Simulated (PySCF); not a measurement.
Field gradients from PBE0/pcSseg-1 densities (PySCF, non-relativistic) at PBE0-D3(BJ)/def2-SVP geometries, isolated species, one conformer each; χzz is the principal value of largest magnitude, with Q(14N) = 0.02044 b, Q(35Cl) = −0.0817 b. With a basis this small, the couplings can be 20 % off.

Question: Rank these 14N sites by the size of the quadrupole coupling, smallest first.
A. The silicon-bound nitrogen of `N[Si@@H]([SiH3])C1CC1`
B. N5 (ring nitrogen) in `[CH3:1][O:2][c:3]1[cH:4][n:5][cH:6][n-:7]1`
C. The pyridine-type nitrogen of `CP(C)c1ccccn1`

Answer: B (4.082 MHz), A (4.601 MHz), C (5.419 MHz).

Question: These 35Cl couplings (χzz in MHz, η) are listed in rising order: (-87.11, 0.00); (-45.57, 0.01); (-42.66, 0.05). Assign them to: the alkyl chlorine of `ClC(Cl)(Br)Br`; Cl4 (silicon-bound chlorine) in `[CH3:1][Si:2]([CH3:3])([Cl:4])[Si:5]([Cl:6])([Cl:7])[Cl:8]`; the silicon-bound chlorine of `CC(C)[SiH2][SiH2]Cl`.

Answer: -87.11 MHz, η 0.00: the alkyl chlorine of `ClC(Cl)(Br)Br`; -45.57 MHz, η 0.01: the silicon-bound chlorine of `CC(C)[SiH2][SiH2]Cl`; -42.66 MHz, η 0.05: Cl4 (silicon-bound chlorine) in `[CH3:1][Si:2]([CH3:3])([Cl:4])[Si:5]([Cl:6])([Cl:7])[Cl:8]`.

All sites together:

```tsv
nucleus	site	Vzz (au)	η	χzz (MHz)
14N	the pyridine-type nitrogen of CP(C)c1ccccn1	-1.128	0.30	-5.419
14N	the silicon-bound nitrogen of N[Si@@H]([SiH3])C1CC1	-0.958	0.29	-4.601
14N	N5 (ring nitrogen) in [CH3:1][O:2][c:3]1[cH:4][n:5][cH:6][n-:7]1	-0.850	0.07	-4.082
35Cl	the alkyl chlorine of ClC(Cl)(Br)Br	4.538	0.00	-87.11
35Cl	Cl4 (silicon-bound chlorine) in [CH3:1][Si:2]([CH3:3])([Cl:4])[Si:5]([Cl:6])([Cl:7])[Cl:8]	2.222	0.05	-42.66
35Cl	the silicon-bound chlorine of CC(C)[SiH2][SiH2]Cl	2.374	0.01	-45.57
```

Timing: 6 timed runs behind this (PBE0/pcSseg-1 NMR shielding; inputs of 5 to 19 atoms) took 15 to 59 s of wall time each (median 22 s), on one thread of Arm Neoverse N1 or Intel Xeon Platinum 8259CL (where recorded). Some hosts were shared with other jobs.
